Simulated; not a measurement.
Results of a calculation; reference values are marked as such.
All-electron atom: Og in [Rn] 5f14 6d10 7s1.5 7p6 7d0.5 (fractional occupations, a model configuration). Level of theory: scalar-relativistic Kohn-Sham, MS2 meta-GGA, spin-polarised, spherical densities, finite nucleus; open shells are filled with parallel spins first (spin-orbit coupling, left out, can overturn this in heavy ions); meta-GGA in the generalised Kohn-Sham scheme; Fermi nuclear charge, rms radius 6.14 fm (estimated from 0.836 A^(1/3) + 0.57 fm) (a radial shooting solver on a logarithmic mesh with Libxc functionals).

X-ray form factor f0, the Fourier transform of the density (f0(0) = 118):

sin(theta)/lambda (1/angstrom),f0 (electrons)
0.05,115.905
0.1,111.655
0.15,106.155
0.2,100.460
0.25,95.048
0.3,90.015
0.4,80.948
0.5,73.058
0.6,66.286
0.8,55.587
1,47.602
1.25,40.178
1.5,34.738
2,26.962

The run behind this took 0.51 s of wall time on one thread of Arm Neoverse N1. The host was shared with other jobs.
